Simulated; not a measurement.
The numbers below are computed, except where a source is named.
Question: Ionisation ladder of americium, from Am66+ to Am87+. Each ion is in the ground configuration listed by NIST, and IE = E(next ion) - E(this ion). Level of theory: Dirac Kohn-Sham, PBE, spin-unpolarised, spherical densities, finite nucleus; open shells fill j = l - 1/2 first; Fermi nuclear charge, rms radius 5.9048 fm (a radial shooting solver on a logarithmic mesh with Libxc functionals).

| species | configuration | IE, Delta-SCF (eV) | <r> HOMO (bohr) |
|---|---|---|---|
| Am66+ | [Ar] 3d10 4s1 | ? | 0.270 |
| Am67+ | [Ar] 3d10 | ? | 0.130 |
| Am68+ | [Ar] 3d9 | 8227.8 | 0.130 |
| Am69+ | [Ar] 3d8 | 8407.3 | 0.129 |
| Am70+ | [Ar] 3d7 | 8588.3 | 0.128 |
| Am71+ | [Ar] 3d6 | 8770.6 | 0.127 |
| Am72+ | [Ar] 3d5 | 8954.3 | 0.127 |
| Am73+ | [Ar] 3d4 | 9387.2 | 0.121 |
| Am74+ | [Ar] 3d3 | 9580.6 | 0.120 |
| Am75+ | [Ar] 3d2 | 9775.3 | 0.120 |
| Am76+ | [Ar] 3d1 | 9971.4 | 0.119 |
| Am77+ | [Ar] | 10509.9 | 0.139 |
| Am78+ | [Ne] 3s2 3p5 | 10677.3 | 0.139 |
| Am79+ | [Ne] 3s2 3p4 | 10844.9 | 0.138 |
| Am80+ | [Ne] 3s2 3p3 | 11012.6 | 0.138 |
| Am81+ | [Ne] 3s2 3p2 | 12448.9 | 0.122 |
| Am82+ | [Ne] 3s2 3p1 | 12639.0 | 0.121 |
| Am83+ | [Ne] 3s2 | ? | 0.130 |
| Am84+ | [Ne] 3s1 | 13228.7 | 0.130 |
| Am85+ | [Ne] | 27174 | 0.0529 |
| Am86+ | [He] 2s2 2p5 | 27620 | 0.0526 |
| Am87+ | [He] 2s2 2p4 | ? | 0.0524 |

Estimate the withheld Delta-SCF values.

Answer: Am66+: 5068.1 eV (NIST 5050); Am67+: 8049.6 eV (NIST 8040); Am83+: 13055.3 eV (NIST 13000); Am87+: 28068 eV (NIST 28040).

Beside tabulated values, note that spin-unpolarised runs miss the spin-polarisation part of the exchange energy of open shells.

Run times: 23 timed runs behind this took 0.03 to 0.06 s of wall time each (median 0.05 s), on one thread (processor not recorded).
